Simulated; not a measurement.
Values are calculated unless marked as measured or tabulated.
Species: No+. Configuration: [Rn] 5f14 7s1.

Level of theory: non-relativistic Kohn-Sham, PBE, spin-polarised, spherical densities, point nucleus; open shells are filled with parallel spins first (spin-orbit coupling, left out, can overturn this in heavy ions); relativity is left out, which matters for an element this heavy (a radial shooting solver on a logarithmic mesh with Libxc functionals).

Energy parts (Ry):
| part | energy |
|---|---|
| total | -65588.7681 |
| kinetic | 65576.8492 |
| electron-nucleus | -155660.0025 |
| Hartree | 25527.8554 |
| exchange-correlation | -1033.4702 |

Orbitals (lengths in bohr, moments of r in powers of bohr; r(90%) holds 90 % of the orbital's charge):
orbital  occ.  eigenvalue (Ry)  r(90%)
1s up       1        -9147.977  0.0263
1s down     1        -9147.977  0.0263
2s up       1        -1619.793  0.0945
2s down     1        -1619.793  0.0945
2p up       3        -1572.688  0.0838
2p down     3        -1572.688  0.0838
3s up       1        -421.7368   0.222
3s down     1        -421.7367   0.222
3p up       3        -398.1489   0.214
3p down     3        -398.1488   0.214
3d up       5        -354.0683   0.191
3d down     5        -354.0682   0.191
4s up       1        -111.7766   0.453
4s down     1        -111.7763   0.453
4p up       3        -100.4786   0.455
4p down     3        -100.4783   0.455
4d up       5        -79.30235   0.455
4d down     5        -79.30206   0.455
4f up       7        -49.63117   0.443
4f down     7        -49.63093   0.443
5s up       1        -24.46711   0.904
5s down     1        -24.46674   0.904
5p up       3        -19.80599   0.942
5p down     3        -19.80557   0.942
5d up       5        -11.49643    1.05
5d down     5        -11.49582    1.04
5f up       7         -1.60038    1.53
5f down     7         -1.59842    1.53
6s up       1         -3.41184    2.13
6s down     1         -3.40672    2.12
6p up       3         -2.17183    2.46
6p down     3         -2.16328    2.45
7s up       1         -0.60746    5.90

The highest occupied level is 7s up at -8.265 eV. The electron density at the nucleus is 7.686e+05 e/bohr^3. The density falls to 0.001 e/bohr^3 at r = 4.58 bohr.

Run time: the run behind this took 0.8 s of wall time on one thread (processor not recorded).
